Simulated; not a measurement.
Reaction (homolysis of the B–O bond): `CB(O)[SiH3]` → `C[B][SiH3]`• + `[OH]`•

Program: an electronic-structure code. Geometries: PBE0-D4/def2-TZVP. ΔE: electronic, gas phase. CCSD(T)/CBS adds triple-zeta CCSD(T) − MP2 to the extrapolated MP2 energy (def2 sets, frozen cores). This one scheme is used for every species. Functionals use def2-TZVPP. B3LYP here is the variant with VWN-RPA as its local correlation; programs differ in this. HSE06 is defined as in plane-wave codes. Open shells (•) are unrestricted, without spin–orbit coupling. One conformer a species, not always the lowest.

```tsv
level	ΔE (kcal/mol)	difference from CCSD(T)/CBS
LDA (SPW92)	170.9	20.3
revPBE-D4	144.5	-6.1
CAM-B3LYP-D4	148.4	-2.2
BLYP	143.8	-6.8
r2SCAN	143.9	-6.7
PBE0	145.3	-5.3
B3LYP	144.1	-6.5
HSE06	145.5	-5.1
BHLYP	140.0	-10.6
RPA@PBE/def2-TZVPP	140.9	-9.7
CCSD(T)/def2-SVP	148.7	-1.9
MP2/def2-TZVPP	155.6	5.0
SCS-MP2/def2-TZVPP	151.8	1.2
HF/def2-QZVPP	111.8	-38.8
MP2/def2-QZVPP	157.2	6.6
SCS-MP2/def2-QZVPP	153.6	3.0
CCSD(T)/CBS	150.6	0
```

Largest T1 diagnostic among the species: 0.014.

The D4 term adds +1.7 kcal/mol with B3LYP and +0.9 kcal/mol with PBE0; it sums over pairs of atoms, weighted by their polarisabilities, and B3LYP, whose exchange is more repulsive, gets the larger term. At CCSD(T), def2-SVP lies −1.9 kcal/mol from the extrapolated value and def2-TZVPP −2.7 kcal/mol. In def2-TZVPP, CCSD(T) changes the Hartree–Fock value by +36.1 kcal/mol (the triples alone add +3.2 kcal/mol) and MP2 changes it by +43.8 kcal/mol; breaking electron pairs costs correlation energy, which Hartree–Fock lacks.

CCSD(T)/CBS has its own doubt, a few kJ/mol and more with outer-core shells, so smaller differences from it don't rank the levels.

Wall-clock times of runs on species here (2 to 11 atoms): CCSD(T)/def2-QZVPP single point, 2.7 s; PBE-D4/def2-TZVPP single point (3 runs), 0.61 to 3.7 s each; PBE0-D4/def2-TZVPP single point (3 runs), 0.41 to 3.9 s each; CAM-B3LYP-D4/def2-TZVPP single point (3 runs), 0.5 to 6.5 s each; MP2/def2-QZVPP single point (2 runs), 25 to 36 s each; CCSD(T)/def2-TZVPP single point (3 runs), 1.1 s to 4.9 min each. They ran on 2 threads of AMD EPYC 7R13 or Intel Xeon Platinum 8259CL (where recorded). Some hosts were shared, and the program was a development build.
